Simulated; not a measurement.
`O=CS[SiH3]` and `O=CSB[SiH3]` differ in one atom or group.

PBE0-D4/def2-TZVP geometries, multiplicity 1. Each molecule was computed in one conformer, which needn't be the lowest.

| property | `O=CS[SiH3]` |
| --- | --- |
| HOMO–LUMO gap (B3LYP/def2-TZVPP) / eV | 6.35 |
| LUMO energy (ωB97M-V/def2-TZVPP) / eV | 1.03 |
| size of the dipole moment (ωB97M-V/def2-TZVPP) / D | 1.12 |
| HOMO–LUMO gap (PBE0/def2-TZVPP) / eV | 6.82 |
| HOMO–LUMO gap (PBE/def2-TZVPP) / eV | 4.29 |
| size of the dipole moment (B3LYP/def2-TZVPP) / D | 1.14 |

(1) What does the change do to each property? (An estimate is asked.)

Results:

(1) Computed: 
```tsv
property	`O=CSB[SiH3]`	shift
HOMO–LUMO gap (B3LYP/def2-TZVPP) / eV	5.18	-1.17
LUMO energy (ωB97M-V/def2-TZVPP) / eV	-0.39	-1.42
size of the dipole moment (ωB97M-V/def2-TZVPP) / D	1.94	0.82
HOMO–LUMO gap (PBE0/def2-TZVPP) / eV	5.56	-1.26
HOMO–LUMO gap (PBE/def2-TZVPP) / eV	3.24	-1.05
size of the dipole moment (B3LYP/def2-TZVPP) / D	1.95	0.81
```

With PBE0 the HOMO rises by 0.06 eV and the LUMO falls by 1.21 eV, so the gap narrows by about 1.27 eV. PBE moves the HOMO by -0.04 eV and ωB97M-V by -0.03 eV. Dipoles are sizes alone; their direction can turn.

B3LYP here is the variant with VWN-RPA as its local correlation; programs differ in this.

Positive LUMOs are unbound, so they and the gaps depend on the basis.

Wall times of runs on species here (8 to 10 atoms): PBE0-D4/def2-TZVPP single point (2 runs), 1.6 to 3.4 s each on 2 to 4 threads; wB97M-V/def2-TZVPP single point (2 runs), 4.7 to 13 s each on 2 to 4 threads; PBE0-D4/def2-TZVP relaxation (2 runs), 16 to 38 s each on 2 to 4 threads; PBE0-D4/def2-TZVP vibrational analysis, 1.9 min on 2 threads. They ran on AMD EPYC 9R45 or Arm Neoverse V1. The hosts were shared, and the program was a development build.
